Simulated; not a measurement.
Values are calculated unless marked as measured or tabulated.
All-electron atom: Bh+ in [Rn] 5f14 7s2 6d(up 3.25, down 0.75) (fractional occupations, a model configuration).

Level of theory: scalar-relativistic Kohn-Sham, PBE, spin-polarised, spherical densities, finite nucleus; Fermi nuclear charge, rms radius 5.97 fm (estimated from 0.836 A^(1/3) + 0.57 fm) (a radial shooting solver on a logarithmic mesh with Libxc functionals).

Energy parts (hartree):
total: -41479.5242
kinetic: 52902.5634
electron-nucleus: -108723.1900
Hartree: 14966.0063
exchange-correlation: -624.9039

Orbitals (lengths in bohr, moments of r in powers of bohr):
| orbital | occ. | eigenvalue (hartree) | <r^4> | <1/r> |
|---|---|---|---|---|
| 1s up | 1 | -6242.738 | 8.308e-08 | 166.8 |
| 1s down | 1 | -6242.739 | 8.308e-08 | 166.8 |
| 2s up | 1 | -1243.095 | 0.00001044 | 39.42 |
| 2s down | 1 | -1243.093 | 0.00001044 | 39.42 |
| 2p up | 3 | -963.5797 | 0.00001160 | 29.47 |
| 2p down | 3 | -963.5776 | 0.00001160 | 29.47 |
| 3s up | 1 | -328.8859 | 0.0003689 | 14.21 |
| 3s down | 1 | -328.8852 | 0.0003689 | 14.21 |
| 3p up | 3 | -253.7442 | 0.0005119 | 11.50 |
| 3p down | 3 | -253.7435 | 0.0005119 | 11.50 |
| 3d up | 5 | -203.5145 | 0.0004075 | 10.43 |
| 3d down | 5 | -203.5130 | 0.0004075 | 10.43 |
| 4s up | 1 | -91.50464 | 0.006968 | 6.228 |
| 4s down | 1 | -91.50288 | 0.006968 | 6.228 |
| 4p up | 3 | -67.13470 | 0.01076 | 5.191 |
| 4p down | 3 | -67.13313 | 0.01076 | 5.191 |
| 4d up | 5 | -47.99516 | 0.01311 | 4.662 |
| 4d down | 5 | -47.99327 | 0.01311 | 4.662 |
| 4f up | 7 | -29.54589 | 0.01239 | 4.313 |
| 4f down | 7 | -29.54411 | 0.01239 | 4.313 |
| 5s up | 1 | -22.68949 | 0.1056 | 2.926 |
| 5s down | 1 | -22.68512 | 0.1056 | 2.926 |
| 5p up | 3 | -14.70388 | 0.1872 | 2.433 |
| 5p down | 3 | -14.70020 | 0.1872 | 2.433 |
| 5d up | 5 | -7.90901 | 0.3378 | 2.063 |
| 5d down | 5 | -7.90547 | 0.3371 | 2.063 |
| 5f up | 7 | -1.68621 | 1.209 | 1.574 |
| 5f down | 7 | -1.67616 | 1.175 | 1.579 |
| 6s up | 1 | -3.94262 | 2.174 | 1.280 |
| 6s down | 1 | -3.92177 | 2.140 | 1.285 |
| 6p up | 3 | -1.97198 | 5.819 | 0.9795 |
| 6p down | 3 | -1.93083 | 5.707 | 0.9862 |
| 6d up | 3.25 | -0.50106 | 40.16 | 0.6280 |
| 6d down | 0.75 | -0.44677 | 44.87 | 0.6227 |
| 7s up | 1 | -0.56859 | 94.68 | 0.4733 |
| 7s down | 1 | -0.52396 | 105.4 | 0.4618 |

The highest occupied level is 6d down at -12.157 eV. The spin density at the nucleus is -5.13 e/bohr^3 (1s -0.07, 2s -4.07, 3s 1.52, 4s 2.47, 5s 0.71, 6s -73.81, 7s 68.13).

The calculation behind this took 0.48 s (wall time) on one thread (processor not recorded).
